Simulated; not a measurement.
Reactions of GeH$_{6}$O$_{2}$Si, SMILES `O[SiH2][O][GeH3]`.

Program: an electronic-structure code. Geometries: PBE0-D4/def2-TZVP. ΔE: electronic, gas phase. CCSD(T)/CBS adds triple-zeta CCSD(T) − MP2 to the extrapolated MP2 energy (def2 sets, frozen cores). This one scheme is used for every species. Functionals use def2-TZVPP. Open shells (•) are unrestricted, without spin–orbit coupling. For Ge outer-core shells are correlated without core-valence functions, which leaves a few kJ/mol of doubt a bond. Scalar relativity is left out up to krypton. One conformer a species, not always the lowest.

```json
{"reaction": "`O[SiH2][O][GeH3]` → `O[SiH2]O` + `[GeH2]`", "PBE-D4 (kJ/mol)": "194", "PBE0-D4 (kJ/mol)": "206"}
{"reaction": "`O[SiH2][O][GeH3]` + `C#C[SiH3]` → `O[SiH2]C#C[SiH3]` + `[OH][GeH3]`", "PBE-D4 (kJ/mol)": "73", "PBE0-D4 (kJ/mol)": "79"}
{"reaction": "`O[SiH2][O][GeH3]` → `[OH]`• + `[SiH2][O][GeH3]`•", "PBE-D4 (kJ/mol)": "548", "PBE0-D4 (kJ/mol)": "543"}
{"reaction": "`O[SiH2][O][GeH3]` + `C1[SiH2]S1` → `[GeH3][SiH]1CS1` + `O[SiH2]O`", "PBE-D4 (kJ/mol)": "-5", "PBE0-D4 (kJ/mol)": "-1"}
{"reaction": "`O[SiH2][O][GeH3]` + H₂ → `[SiH3][O][GeH3]` + H₂O", "PBE-D4 (kJ/mol)": "89", "PBE0-D4 (kJ/mol)": "88"}
{"reaction": "`O[SiH2][O][GeH3]` + `N[SiH2]S` → `N[SiH2][S][GeH3]` + `O[SiH2]O`", "PBE-D4 (kJ/mol)": "-26", "PBE0-D4 (kJ/mol)": "-25"}
{"reaction": "`O[SiH2][O][GeH3]` + HCl → `Cl[SiH2][O][GeH3]` + H₂O", "PBE-D4 (kJ/mol)": "-6", "PBE0-D4 (kJ/mol)": "-7"}
{"reaction": "`O[SiH2][O][GeH3]` + `C#[C][GeH3]` → `O[SiH2]C#[C][GeH3]` + `[OH][GeH3]`", "PBE-D4 (kJ/mol)": "73", "PBE0-D4 (kJ/mol)": "78"}
{"reaction": "`O[SiH2][O][GeH3]` → `[O][GeH3]`• + `O[SiH2]`•", "PBE-D4 (kJ/mol)": "540", "PBE0-D4 (kJ/mol)": "548"}
{"reaction": "`O[SiH2][O][GeH3]` + H–F → `F[SiH2][O][GeH3]` + H₂O", "PBE-D4 (kJ/mol)": "-42", "PBE0-D4 (kJ/mol)": "-42"}
```

Task: Give the CCSD(T)/CBS values in the same order. (Estimate.)

Result: Computed: 205, 88, 573, 11, 93, -18, -3, 87, 587, -45 kJ/mol.

Largest T1 diagnostic: 0.015, for `[O][GeH3]`•.

Wall times of runs on species here (2 to 11 atoms): PBE-D4/def2-TZVPP single point (23 runs), 0.1 to 10 s each on 2 to 4 threads; PBE0-D4/def2-TZVPP single point (23 runs), 0.05 to 11 s each on 2 to 4 threads; CCSD(T)/def2-TZVPP single point (23 runs), 0.1 s to 4.8 min each on 2 to 4 threads, plus one NVIDIA H100 GPU for one of the runs; PBE0-D4/def2-TZVP vibrational analysis (22 runs), 0.15 s to 7.6 min each on 2 to 4 threads. They ran on various AMD EPYC, Arm Neoverse and Intel Xeon processors (where recorded). Some hosts and some GPUs were shared with other jobs. The program was a development build.
